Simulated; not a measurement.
Reactions of CH₆AlClOSi, SMILES `[OH][Al]([Cl])[CH2][SiH3]`.

Program: an electronic-structure code. Geometries: PBE0-D4/def2-TZVP. ΔE: electronic, gas phase. CCSD(T)/CBS adds triple-zeta CCSD(T) − MP2 to the extrapolated MP2 energy (def2 sets, frozen cores). This one scheme is used for every species. Functionals use def2-TZVPP. For As, Br outer-core shells are correlated without core-valence functions, which leaves a few kJ/mol of doubt a bond. Scalar relativity is left out up to krypton. Each species was taken in one conformer, which may not be the lowest.

| reaction | ωB97M-V (kJ/mol) | B2PLYP (kJ/mol) |
| --- | --- | --- |
| `[OH][Al]([Cl])[CH2][SiH3]` + H–F → `[OH][Al]([F])[CH2][SiH3]` + HCl | -20 | -25 |
| `[OH][Al]([Cl])[CH2][SiH3]` + H–F → `[OH][Al]([F])[Cl]` + `C[SiH3]` | -158 | -168 |
| `[OH][Al]([Cl])[CH2][SiH3]` + H₂O → `[OH][Al]([OH])[Cl]` + `C[SiH3]` | -113 | -123 |
| `[OH][Al]([Cl])[CH2][SiH3]` + arsine → `[SiH3]C[AsH2]` + `[OH][AlH][Cl]` | 48 | 45 |
| `[OH][Al]([Cl])[CH2][SiH3]` + HBr → `[OH][Al]([Cl])[Br]` + `C[SiH3]` | -136 | -141 |
| `[OH][Al]([Cl])[CH2][SiH3]` + H₂ → `[OH][AlH][Cl]` + `C[SiH3]` | -5 | -11 |

Give the CCSD(T)/CBS values in the same order. (An estimate is asked.)

The program gave: -18, -157, -112, 45, -139, -2 kJ/mol.

Largest T1 diagnostic: 0.012, for `[OH][Al]([F])[CH2][SiH3]`.

Wall-clock times of runs on species here (2 to 11 atoms): PBE0-D4/def2-TZVPP single point (14 runs), 0.05 to 6 s each; PBE0-D4/def2-TZVP vibrational analysis (13 runs), 0.15 s to 3.5 min each. They ran on 2 to 4 threads of various AMD EPYC and Arm Neoverse processors (where recorded). Some hosts were shared, so the times are rough. The program was a development build.
